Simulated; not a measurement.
C$_{2}$H$_{2}$BNSe (`B1N=C=C[Se]1`), 7 atoms. Charge 0, multiplicity 1. Correlated methods include outer-core shells of Se, which these sets cover unevenly. Scalar relativity is left out up to krypton. All runs use 2 threads of an Arm Neoverse V2 on a shared host. Correlated methods freeze the cores.

Problem. How many basis functions does each run have, and how long does it take? RKS PBE0-D4/def2-SVP energy; RKS PBE0-D4/def2-TZVP frequencies; RKS ωB97M-V/def2-QZVPP energy; direct RPA on PBE orbitals/def2-TZVPP energy; RHF-MP2/def2-QZVPP energy; RKS ωB97M-V/def2-SVP energy; RKS r2SCAN-D4/def2-TZVPP energy and forces; RKS PBE0-D4/def2-TZVPP energy; RHF-CCSD(T)/def2-SVP energy; RHF-CCSD(T)/def2-TZVPP energy; RKS PBE0-D4/def2-QZVPP energy; RKS PBE0-D4/def2-TZVP relaxation (6 steps). (Estimate.)

Solution. The program gave: Other jobs shared the machine, so times are rough.

| level | job | functions | wall time | peak host memory (GiB) |
| --- | --- | --- | --- | --- |
| RKS PBE0-D4/def2-SVP | energy | 98 | 1.8 s | 0.2 |
| RKS PBE0-D4/def2-TZVPP | energy | 200 | 4.2 s | 0.45 |
| direct RPA on PBE orbitals/def2-TZVPP | energy | 200 | 7 s | 0.48 |
| RKS ωB97M-V/def2-SVP | energy | 98 | 7.5 s | 0.28 |
| RKS r2SCAN-D4/def2-TZVPP | energy and forces | 200 | 7.5 s | 0.25 |
| RHF-CCSD(T)/def2-SVP | energy | 98 | 9 s | 0.39 |
| RKS PBE0-D4/def2-QZVPP | energy | 377 | 12 s | 1.1 |
| RKS ωB97M-V/def2-QZVPP | energy | 377 | 28 s | 1.3 |
| RHF-MP2/def2-QZVPP | energy | 377 | 30 s | 1.9 |
| RKS PBE0-D4/def2-TZVP | relaxation (6 steps) | 184 | 41 s | 0.46 |
| RHF-CCSD(T)/def2-TZVPP | energy | 200 | 2.4 min | 2.6 |
| RKS PBE0-D4/def2-TZVP | frequencies | 184 | 2.8 min | 0.46 |
